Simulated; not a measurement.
Results of a calculation; reference values are marked as such.
Ionisation ladder of rubidium, from Rb XXIII to Rb XXXVII. Each ion is in the ground configuration listed by NIST, and IE = E(next ion) - E(this ion), with E = 0 for the bare nucleus. Level of theory: non-relativistic Kohn-Sham, PBE, spin-polarised, spherical densities, point nucleus; open shells are filled with parallel spins first (spin-orbit coupling, left out, can overturn this in heavy ions); relativity is left out, which matters for an element this heavy (a radial shooting solver on a logarithmic mesh with Libxc functionals).

species,configuration,E (hartree),"IE, Delta-SCF (eV)",<r> HOMO (bohr),"IE, NIST (eV)",kind,error (eV)
Rb XXIII,[Ne] 3s2 3p3,-2638.49521,1017.2,0.435,1024,semi-emp.,-6.8
Rb XXIV,[Ne] 3s2 3p2,-2601.11512,1068.0,0.431,1080,semi-emp.,-12.0
Rb XXV,[Ne] 3s2 3p1,-2561.86821,1118.3,0.426,1125,semi-emp.,-6.7
Rb XXVI,[Ne] 3s2,-2520.77101,1221.8,0.439,1243,semi-emp.,-20.7
Rb XXVII,[Ne] 3s1,-2475.87133,1276.7,0.435,1294.6,semi-emp.,-17.8
Rb XXVIII,[Ne],-2428.95186,3128.3,0.153,3133,semi-emp.,-5.0
Rb XXIX,[He] 2s2 2p5,-2313.98813,3271.6,0.152,3281,semi-emp.,-9.4
Rb XXX,[He] 2s2 2p4,-2193.75871,3413.6,0.150,3443,semi-emp.,-29.4
Rb XXXI,[He] 2s2 2p3,-2068.31264,3608.7,0.147,3600,semi-emp.,+8.7
Rb XXXII,[He] 2s2 2p2,-1935.69436,3760.6,0.146,3815,semi-emp.,-54.4
Rb XXXIII,[He] 2s2 2p1,-1797.49548,3910.8,0.144,3988,semi-emp.,-77.2
Rb XXXIV,[He] 2s2,-1653.77734,4121.1,0.169,4214,semi-emp.,-92.9
Rb XXXV,[He] 2s1,-1502.32824,4265.8,0.168,4356.9,theory,-91.1
Rb XXXVI,[He],-1345.56322,17994.9,0.0410,18305.9,theory,-311.0
Rb XXXVII,1s1,-684.26412,18619.8,0.0406,18965.5,theory,-345.8

Reference values: NIST Atomic Spectra Database (exp. = measured, semi-emp. = semi-empirical, theory = theoretical value adopted there). Errors are taken from the NIST values before rounding. The ionisation energy per charge of the ion left behind rises most, in proportion, at Rb XXXVI ([He]), from 121.88 to 499.86 eV. Against the entries that are not theoretical the mean signed error is -1.0 % and the largest -2.2 %. Relativity is left out here, which matters for elements this heavy. Open shells are spherical and high-spin; term and fine-structure splittings are not resolved.

Timing: 15 timed runs behind this took 0.03 to 0.1 s of wall time each (median 0.07 s), on one thread (processor not recorded).
